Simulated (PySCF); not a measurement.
Hf(C5H4vinyl)Cl3, C7H7Cl3Hf (singlet state).
Bonds: Hf1–C2, Hf1–C5, Hf1–C6, Hf1–C7, Hf1–C8, Hf1–Cl16, Hf1–Cl17, Hf1–Cl18, C2–C3, C2–C5, C2–C8, C3–C4, C5–C6, C6–C7, C7–C8. Hydrogens: H9 on C3; H10, H11 on C4; H12 on C5; H13 on C6; H14 on C7; H15 on C8.

Method used: PBE0-D3(BJ)/def2-SVP geometry optimisation, gas phase, def2 core potentials past Kr in PySCF 2.14.0.

Question: List the bond lengths, angles and torsions at this level.

Answer: 
| bond | length (Å) |
| --- | --- |
| Hf1–C2 | 2.480 |
| Hf1–C5, Hf1–C8 | 2.483 |
| Hf1–C6, Hf1–C7 | 2.494 |
| Hf1–Cl16, Hf1–Cl17, Hf1–Cl18 | 2.358 |
| C2–C3 | 1.462 |
| C2–C5, C2–C8 | 1.426 |
| C3–C4 | 1.338 |
| C3–H9 | 1.094 |
| C4–H10 | 1.092 |
| C4–H11 | 1.093 |
| C5–C6, C7–C8 | 1.413 |
| C5–H12, C8–H15 | 1.089 |
| C6–C7 | 1.418 |
| C6–H13, C7–H14 | 1.090 |

Bonds in one row agree within 0.01 Å and their mean is given. A selection of angles:
| angle | degrees |
| --- | --- |
| C2–Hf1–C5 | 33.4 |
| C2–Hf1–C6 | 55.2 |
| C2–Hf1–Cl16 | 95.1 |
| C2–Hf1–Cl17 | 142.0 |
| C2–Hf1–Cl18 | 98.4 |
| C5–Hf1–C6 | 33.0 |
| C5–Hf1–C7 | 54.7 |
| C5–Hf1–C8 | 55.0 |
| C5–Hf1–Cl16 | 85.3 |
| C5–Hf1–Cl17 | 115.8 |
| C5–Hf1–Cl18 | 131.8 |
| C6–Hf1–C7 | 33.0 |
| C6–Hf1–Cl16 | 109.3 |
| C6–Hf1–Cl17 | 87.4 |
| C6–Hf1–Cl18 | 136.0 |
| C7–Hf1–Cl16 | 139.7 |
| C7–Hf1–Cl17 | 90.3 |
| C7–Hf1–Cl18 | 103.8 |
| C8–Hf1–Cl16 | 128.2 |
| C8–Hf1–Cl17 | 121.0 |
| C8–Hf1–Cl18 | 83.4 |
| Cl16–Hf1–Cl17 | 104.9 |
| Cl16–Hf1–Cl18 | 107.4 |
| Hf1–C2–C3 | 114.7 |
| Hf1–C2–C5 | 73.4 |
| C3–C2–C5 | 124.9 |
| C3–C2–C8 | 128.0 |
| C5–C2–C8 | 106.9 |
| C2–C3–C4 | 125.5 |
| Hf1–C5–C2 | 73.2 |
| Hf1–C5–C6 | 73.9 |
| C2–C5–C6 | 108.6 |
| Hf1–C6–C5 | 73.1 |
| Hf1–C6–C7 | 73.5 |
| C5–C6–C7 | 107.8 |
| C2–C8–C7 | 108.4 |

Dihedral angles: C5–Hf1–C2–C3 -121° (anticlinal); C2–Hf1–C6–C5 37° (synclinal); C2–Hf1–C7–C6 78° (synclinal); Hf1–C2–C3–C4 -83° (synclinal). The mirror-image conformer, all signs reversed, is as good.

Of the pairs four or more bonds apart, C8···H11 is among the closest relative to their van der Waals radii: 2.88 Å, 99 % of the sum of Bondi's values. The C–C distances run from 1.338 Å (C3–C4) to 1.462 Å (C2–C3), a spread of 0.124 Å. Hf1 (hafnium bonded to 5 C and 3 Cl) has angles from 33.0° to 142.0°.

Point group: C1 (no symmetry element, even within 0.4 Å). Whether it is a minimum is left open (no frequencies). Torsions: Hf1–C2–C3–C4 -83°, Hf1–C2–C5–Hf1 0°, Hf1–C2–C8–Hf1 0°, C2–C3–C4–H 179° and 0°, Hf1–C5–C6–Hf1 0°.

Hardware: one thread, AMD EPYC (x86_64), no GPU, shared host with 64 logical CPUs at a one-minute load of 56. Cost: 24 min, 1.3 GiB resident at most. These figures are those of the optimisation.
